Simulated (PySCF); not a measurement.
Vertical excitation energies

Compound: C5H13OPSi.
InChI=1S/C5H13OPSi/c1-8-4-2-7(6)3-5-8/h7-8H,2-5H2,1H3

Method used: TDDFT CAM-B3LYP/def2-SVPD, vertical, gas phase, core orbitals frozen in the response in PySCF 2.14.0, density-fitted response routines. Geometry: PBE0-D3(BJ)/def2-SVP, one conformer, isolated molecule.

**Question.** Predict the UV-vis stick spectrum at this level.

**Answer.** 

| state | E (eV) | λ (nm) | ν̃ (cm⁻¹) | f | symmetry | main configurations (H = HOMO, L = LUMO) |
| --- | --- | --- | --- | --- | --- | --- |
| S1 | 7.10 | 174.7 | 57230 | 0.022 | A″ | H→L+4 (46%), H→L (36%) |
| S2 | 7.25 | 171.0 | 58470 | 0.0061 | A′ | H-1→L+4 (55%), H-1→L (21%) |
| S3 | 7.33 | 169.1 | 59150 | 0.0010 | – | H→L+1 (70%), H→L (11%) |
| S4 | 7.62 | 162.8 | 61440 | 0.0063 | A′ | H→L+2 (42%), H-1→L+1 (30%), H-1→L (11%) |
| S5 | 7.67 | 161.7 | 61850 | 0.019 | A′ | H→L+2 (37%), H-1→L+1 (25%), H-1→L (12%) |
| S6 | 7.74 | 160.1 | 62460 | 0.0072 | A″ | H→L+3 (50%), H-1→L+2 (17%) |
| S7 | 7.84 | 158.2 | 63220 | 0.0009 | – | H-1→L+2 (43%), H→L+3 (20%), H-1→L+6 (14%) |
| S8 | 7.86 | 157.7 | 63400 | 0.013 | A″ | H-2→L (61%), H→L+1 (9%), H→L (8%) |
| S9 | 8.12 | 152.8 | 65470 | 0.0096 | A″ | H-2→L+1 (62%), H→L (9%), H→L+4 (9%) |
| S10 | 8.12 | 152.7 | 65510 | 0.040 | A′ | H-1→L+3 (66%), H-1→L+1 (14%), H-1→L+5 (10%) |

Triplets (Tamm–Dancoff): T1 6.78 eV, H→L+4 (48%), H→L (29%); T2 6.88 eV, H-1→L+4 (52%), H-1→L (23%), H-1→L+11 (11%); T3 7.20 eV, H→L+1 (68%), H→L (10%); T4 7.25 eV, H-1→L+1 (44%), H-1→L+3 (17%).

The lowest singlet lies at 7.10 eV (175 nm, vacuum ultraviolet) and is weak; its leading configuration is HOMO→LUMO+4 (46%). The strongest level in the table is S10 at 8.12 eV (153 nm, f = 0.040). It is the last of those listed, so stronger ones may follow. S9/S10 lie within about 0.01 eV of each other. Löwdin shares by element: HOMO oxygen 53%, carbon 18% or more, phosphorus 14% (atoms not listed hold the other 16%); LUMO silicon 21%, carbon 15% or more, hydrogen 13% or more (atoms not listed hold the other 51%). The oscillator strengths of these states sum to 0.126; summed over the whole spectrum of an exact calculation they would give the number of electrons, 80 (Thomas–Reiche–Kuhn). Of the 10 states listed, 4 reach f = 0.01 and none stays under 0.0005. The listed states span 1.03 eV, and the widest gap between neighbours is 0.28 eV (S3 to S4). The vertical ionisation energy (ΔSCF) is 9.54 eV, 1.42 eV above S10. Symmetry labels in Cs follow from the direction of the transition dipole and are given only for states with f of 0.002 or more. Singlets were solved by full linear response, triplets in the Tamm–Dancoff approximation.

On an Arm Neoverse N1 with one thread, no GPU, shared host, this took 12 min wall and 1.4 GiB of memory at its peak.
